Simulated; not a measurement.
An input meant for C6H22N4SiSn⁺, that is (NMe2)3Sn-NH-SiH3 with one electron fewer (charge 1, doublet).

```yaml
crystal:
  periodic: [false, false, false]
  atoms:
    - {symbol: Sn, position_ang: [0.118262, -0.153905, -0.286222]}
    - {symbol: N, position_ang: [-0.782176, 1.741569, 0.032218]}
    - {symbol: C, position_ang: [-1.986690, 1.977357, 1.048830]}
    - {symbol: C, position_ang: [-0.586528, 2.778034, -0.951163]}
    - {symbol: N, position_ang: [-0.275149, -0.890636, 1.648183]}
    - {symbol: C, position_ang: [0.289202, -0.372083, 2.611845]}
    - {symbol: C, position_ang: [-0.186189, -2.426015, 1.787651]}
    - {symbol: N, position_ang: [2.015132, 0.351715, -1.153434]}
    - {symbol: C, position_ang: [2.373657, -0.953094, -1.912925]}
    - {symbol: C, position_ang: [2.684493, 1.243560, -0.512900]}
    - {symbol: N, position_ang: [-0.809129, -1.328782, -1.556894]}
    - {symbol: Si, position_ang: [-2.867549, -1.795736, -1.380685]}
    - {symbol: H, position_ang: [-2.027232, 1.074806, 1.527853]}
    - {symbol: H, position_ang: [-2.899219, 1.942049, 0.280204]}
    - {symbol: H, position_ang: [-1.964374, 2.760645, 1.597618]}
    - {symbol: H, position_ang: [-1.434051, 2.820182, -1.643582]}
    - {symbol: H, position_ang: [0.343478, 2.462742, -1.661714]}
    - {symbol: H, position_ang: [-0.556666, 3.767891, -0.436563]}
    - {symbol: H, position_ang: [1.382672, -0.525820, 3.002247]}
    - {symbol: H, position_ang: [-0.145703, -0.573617, 3.747466]}
    - {symbol: H, position_ang: [0.277749, 0.926117, 2.536115]}
    - {symbol: H, position_ang: [0.768769, -2.752232, 1.832902]}
    - {symbol: H, position_ang: [-0.619741, -2.904947, 0.809077]}
    - {symbol: H, position_ang: [-0.669337, -2.847935, 2.511408]}
    - {symbol: H, position_ang: [2.934490, -1.623103, -1.265723]}
    - {symbol: H, position_ang: [3.077976, -0.494922, -2.806393]}
    - {symbol: H, position_ang: [1.560558, -1.742905, -2.341214]}
    - {symbol: H, position_ang: [3.349209, 1.668371, -1.129002]}
    - {symbol: H, position_ang: [3.543221, 0.542930, 0.324403]}
    - {symbol: H, position_ang: [2.249731, 1.806791, 0.043887]}
    - {symbol: H, position_ang: [-0.636845, -1.448306, -2.426628]}
    - {symbol: H, position_ang: [-3.023546, -1.625369, -0.055451]}
    - {symbol: H, position_ang: [-3.714010, -0.763770, -2.247043]}
    - {symbol: H, position_ang: [-3.034926, -3.237203, -1.925046]}
basis:
  gaussian: {orbitals: STO-3G}
total_charge: 1
magnetization: {spin_polarized: true, initial_magnetization: 1}
hamiltonian: {xc: {name: B97M-V}}
scf: {omitted_lower_state_checks: [starts]}
relax: {f_tol: 0.0001, max_steps: 2}
```

```sh
$ dft run in.yaml --threads 2 --pin off --events-out ev --progress --plain --max-ram 32768MiB --backend cuda --devices 0, --max-vram 18GiB
```

Problem. Predict how the program answers.

Solution. The SCF steps converged, but the relaxation ran out of steps. The relaxation is allowed too few steps for its threshold.
```
Functional definition: B97M-V
1644 factors; integrals over basis functions are off by at most 1.3e-5 eV
mean field evaluation 1: about -182465.5685 eV, gradient 3.2e1 eV
mean field evaluation 2: about -182369.7093 eV, gradient 1.0e2 eV
mean field evaluation 4: about -182472.0910 eV, gradient 1.6e1 eV
mean field evaluation 8: about -182471.2448 eV, gradient 1.6e1 eV
mean field evaluation 16: about -182473.4417 eV, gradient 5.3e-2 eV
mean field -182473.44173662 eV, -6705.7752988796 hartree, gradient 1.6e-5 eV, S^2 0.757695; 0 other end points of the search recorded, 0 dependent functions left out
reference -182473.44180334 eV, -6705.7753013317 hartree; 75, 74 occupied and 33, 34 virtual orbitals, 1644 factors
relax step   1: F+E_penalty+E_count = -182473.44173662 eV  Δ(F+E_penalty+E_count) = +0.000e0 eV  max|allowed force component| = 1.736e1 eV/Å  Δτ_max = 0.0000 Å  (62 SCF iters, accepted)
1644 factors; integrals over basis functions are off by at most 2.2e-5 eV
mean field -182485.00605329 eV, -6706.2002796789 hartree, gradient 2.4e-5 eV, S^2 0.756237; 0 other end points of the search recorded, 0 dependent functions left out
reference -182485.00611962 eV, -6706.2002821164 hartree; 75, 74 occupied and 33, 34 virtual orbitals, 1644 factors
relax step   2: F+E_penalty+E_count = -182485.00605329 eV  Δ(F+E_penalty+E_count) = -1.156e1 eV  max|allowed force component| = 5.224e0 eV/Å  Δτ_max = 0.1918 Å  (43 SCF iters, accepted)
Error: geometry relaxation did not converge after 2 steps: max|allowed force component| = 5.22e0 eV/Å (threshold 1.0e-4). Raise `relax.max_steps` over both its present limit and 2, loosen `relax.f_tol`, or start from a geometry closer to equilibrium. Where this run's directory can be resumed (`checkpoint.write`), a resume goes on for up to `relax.max_steps` more
```

Cost: the run behind this (34 atoms in its input) lasted 60 s of wall time on one NVIDIA H100 GPU, with 2 threads of AMD EPYC 7R13. The host and GPU were shared with other jobs. The program was a development build.
